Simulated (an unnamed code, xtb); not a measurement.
One start, two levels: C2H9BN (charge -1), drawn as C[BH-](C)N.

```xyz
13

N     -1.2415     0.2207     1.0419
C      1.1036    -0.7698     0.6834
C     -0.0496     0.6586    -1.2141
B     -0.2913    -0.3797    -0.0087
H     -2.1696     0.3744     0.5865
H     -0.8778     1.1598     1.3231
H      1.5974     0.1382     1.0891
H      0.9215    -1.4847     1.5128
H      1.7737    -1.2477    -0.0615
H      0.4362     1.5822    -0.8350
H      0.6015     0.1953    -1.9845
H     -1.0211     0.9247    -1.6803
H     -0.7830    -1.3720    -0.4528
```
Charge -1, spin multiplicity 1.

With GFN2-xTB in xtb the first stationary point (minimum) lies 4.46 kcal/mol below the start; the intended bonds are there; point group C1.

Question: What does PBE0-D3(BJ)/def2-TZVPD, restricted as run in the unnamed code give from the same start?

Answer: The same connectivity: the first stationary point (minimum) lies 3.82 kcal/mol below the start; the intended bonds are there; point group C1.
Bonds (Å): N1–B4 1.563, N1–H5 1.016, N1–H6 1.019, C2–B4 1.638, C2–H7 1.104, C2–H8 1.099, C2–H9 1.099, C3–B4 1.651, C3–H10 1.104, C3–H11 1.101, C3–H12 1.101, B4–H13 1.251; angles (°): B4–N1–H5 110.6, B4–N1–H6 110.0, H5–N1–H6 104.9, B4–C2–H7 111.5, B4–C2–H8 111.9, B4–C2–H9 112.5, H7–C2–H8 106.7, H7–C2–H9 106.5, H8–C2–H9 107.4, B4–C3–H10 111.5, B4–C3–H11 112.8, B4–C3–H12 112.1, H10–C3–H11 106.7, H10–C3–H12 106.6 (the first ones only).  Bonds are judged by distance (1.2 times the sum of covalent radii, 1.32 for bridging hydrogen, 1.5 where pieces are held stiffly; atoms across a flat four-ring of two O, N, S or halogen bridges, and doubly bridged s-block atoms, are not joined).
